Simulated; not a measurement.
Results of a calculation; reference values are marked as such.
All-electron atom: the californium ion Cf3+ in [Hg] 5f9 6p4 7s2 (not the ground configuration).

Code: a radial shooting solver on a logarithmic mesh with Libxc functionals. Model: Dirac Kohn-Sham, LDA (Slater exchange, Perdew-Wang correlation), spin-unpolarised, spherical densities, finite nucleus; open shells fill j = l - 1/2 first; Fermi nuclear charge, rms radius 5.84 fm (estimated from 0.836 A^(1/3) + 0.57 fm).

Energy parts (eV):
| part | energy |
|---|---|
| total | -899500.77 |
| kinetic | 1141323.47 |
| electron-nucleus | -2355740.93 |
| Hartree | 329109.77 |
| exchange-correlation | -14193.07 |

Orbitals (lengths in bohr, moments of r in powers of bohr):
orbital  occ.  eigenvalue (eV)       <r^4>      <r>   <1/r>  small-component weight
1s1/2       2        -135048.7   1.395e-07  0.01241   137.6                1.48e-01
2s1/2       2        -25880.46  0.00001828  0.05120   35.34                3.53e-02
2p1/2       2        -25055.21  0.00001019  0.04102   35.39                3.55e-02
2p3/2       4        -19794.85  0.00002158  0.05209   24.53                2.92e-02
3s1/2       2        -6690.536   0.0006489   0.1337   12.76                1.22e-02
3p1/2       2        -6304.345   0.0005416   0.1250   12.69                1.22e-02
3p3/2       4        -5072.470   0.0009333   0.1448   9.804                1.03e-02
3d3/2       4        -4458.063   0.0005804   0.1244   9.712                1.02e-02
3d5/2       6        -4217.510   0.0006752   0.1301   9.170                9.79e-03
4s1/2       2        -1792.314     0.01276   0.2889   5.479                4.55e-03
4p1/2       2        -1613.147     0.01274   0.2859   5.377                4.46e-03
4p3/2       4        -1281.587     0.02071   0.3242   4.384                3.73e-03
4d3/2       4        -996.2831     0.02090   0.3184   4.212                3.52e-03
4d5/2       6        -936.7510     0.02379   0.3295   4.021                3.35e-03
4f5/2       6        -560.4745     0.02276   0.3132   3.778                3.01e-03
4f7/2       8        -544.1550     0.02420   0.3185   3.706                2.94e-03
5s1/2       2        -437.8449      0.2117   0.5897   2.483                1.56e-03
5p1/2       2        -364.4726      0.2459   0.6083   2.373                1.46e-03
5p3/2       4        -279.6258      0.4054   0.6892   1.993                1.19e-03
5d3/2       4        -171.7168      0.6336   0.7566   1.775                9.79e-04
5d5/2       6        -159.0841      0.7329   0.7843   1.699                9.20e-04
5f5/2       6         -41.9716       3.762    1.086   1.213                5.01e-04
5f7/2       3         -40.1722       4.191    1.113   1.182                4.79e-04
6s1/2       2         -92.5031       4.699    1.278   1.054                3.94e-04
6p1/2       2         -69.9857       7.048    1.403  0.9488                3.25e-04
6p3/2       2         -55.2325       12.62    1.623  0.7968                2.45e-04
7s1/2       2         -27.6348       113.3    2.858  0.4478                8.69e-05

The highest occupied level is 7s1/2 at -27.635 eV. Summed over all electrons, <r^2> = 59.54 bohr^2, which gives a Langevin (diamagnetic) susceptibility term of -47.2 x 10^-6 cm^3/mol.

Cost: the calculation behind this took 0.19 s of wall time on one thread (processor not recorded).
